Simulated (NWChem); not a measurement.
System: AlH2SClF2; SMILES of its parts S.[F][Al]([F])[Cl]

```xyz
7

Al     0.5541     0.2472    -0.0086
F      1.4065    -0.0667    -1.3947
F      1.3256    -0.0536     1.4298
Cl    -0.8953     1.7891    -0.0278
S     -0.9432    -1.7607    -0.0731
H     -0.0283    -2.6955     0.2631
H     -1.4529    -1.6789     1.1738
```
Atoms are numbered in this order, from 1.

Computed with NWChem. Pople sets run with spherical d functions. Medium grid unless said otherwise, to which SCAN and Minnesota functionals are sensitive. Coordinates come from a B3LYP/6-31G* (spherical d) optimisation. B3LYP is NWChem's, with the RPA form of VWN correlation. Total energies of different functionals are on different scales.

```
level                                                             energy (Ha)  highest occupied level (eV)  orbital gap (eV)  dipole (D)
----------------------------------------------------------------  -----------  ---------------------------  ----------------  ----------
B3LYP/6-31G*                                                       -1301.9298                        -8.61              7.44        5.07
PBE/6-31G*                                                         -1301.1811                        -7.43              5.52        5.04
r2SCAN0/6-31G*                                                     -1301.6846                        -9.24              8.42        5.16
M06-L/6-31G*                                                       -1301.8491                        -7.87              6.17        5.04
BHandHLYP/6-31G*                                                   -1301.8155                       -10.26             10.39        5.15
OLYP/6-31G*                                                        -1301.8451                        -7.31              5.51        5.04
r2SCAN/6-31G*                                                      -1301.7186                        -7.87              6.16        5.11
CAM-B3LYP/6-31G*                                                   -1301.8608                       -10.30        (withheld)        5.13
LDA (Slater exchange, VWN5)/6-31G*                                 -1296.6873                        -7.56              5.56        5.11
LC-wPBE (HJS exchange hole, range parameter 0.4 per bohr)/6-31G*   -1301.3636                       -11.81             13.32        5.20
TPSS/6-31G*                                                        -1301.9496                        -7.56              5.79        5.05
```

### Question
What belongs in the gaps?

### Answer

- CAM-B3LYP/6-31G*, orbital gap (eV): 10.58
